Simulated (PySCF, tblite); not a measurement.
Isomers of C2H4Cl2NSi2 (doublet state), one GFN2-xTB conformer each. Single-point energies are computed at B3LYP/pcH-1 (PySCF, gas phase, no added dispersion term), electronic only. GFN2-xTB treats the open shell by occupation alone, and not every SCF solution was tested for stability.

```csv
SMILES,GFN2-xTB relative energy (kJ/mol)
N[Si@@H]1C=C(Cl)[Si]1Cl,0.0
N[Si@@H]1[C]=C(Cl)[Si@@H]1Cl,132.7
```

Conformers: `[NH2:1][Si@@H:2]1[CH:3]=[C:4]([Cl:5])[Si:6]1[Cl:7]` (doublet state) with H–N1–Si2–C3 -176° and 42°; `[NH2:1][Si@@H:2]1[C:3]=[C:4]([Cl:5])[Si@@H:6]1[Cl:7]` (doublet state) with H–N1–Si2–C3 -90° and 51°.

Q: What does B3LYP/pcH-1 give for the same structures?

A: 
```json
{"SMILES": "N[Si@@H]1C=C(Cl)[Si]1Cl", "B3LYP/pcH-1 E (Eh)": "-1632.80086", "B3LYP/pcH-1 (kJ/mol)": "0.0", "GFN2-xTB (kJ/mol)": "0.0", "point group": "C1"}
{"SMILES": "N[Si@@H]1[C]=C(Cl)[Si@@H]1Cl", "B3LYP/pcH-1 E (Eh)": "-1632.76439", "B3LYP/pcH-1 (kJ/mol)": "95.7", "GFN2-xTB (kJ/mol)": "132.7", "point group": "C1"}
```

Both levels put the same isomer lowest. 

Q: What happens when harmonic zero-point energies from GFN2-xTB frequencies are added?

A: 
| SMILES | ZPE (kJ/mol) | electronic (kJ/mol) | with ZPE (kJ/mol) |
| --- | --- | --- | --- |
| N[Si@@H]1C=C(Cl)[Si]1Cl | 151.6 | 0.0 | 0.0 |
| N[Si@@H]1[C]=C(Cl)[Si@@H]1Cl | 140.8 | 95.7 | 84.9 |

The zero-point energies span 10.8 kJ/mol. The order is unchanged.

Wall time of the runs with 11 atoms in the input: PySCF (2 runs), 73 s to 2.2 min each. They ran on one thread of Arm Neoverse N1 or Arm Neoverse V2. The times give a sense of scale. The hosts were shared with other jobs, which can slow a run.
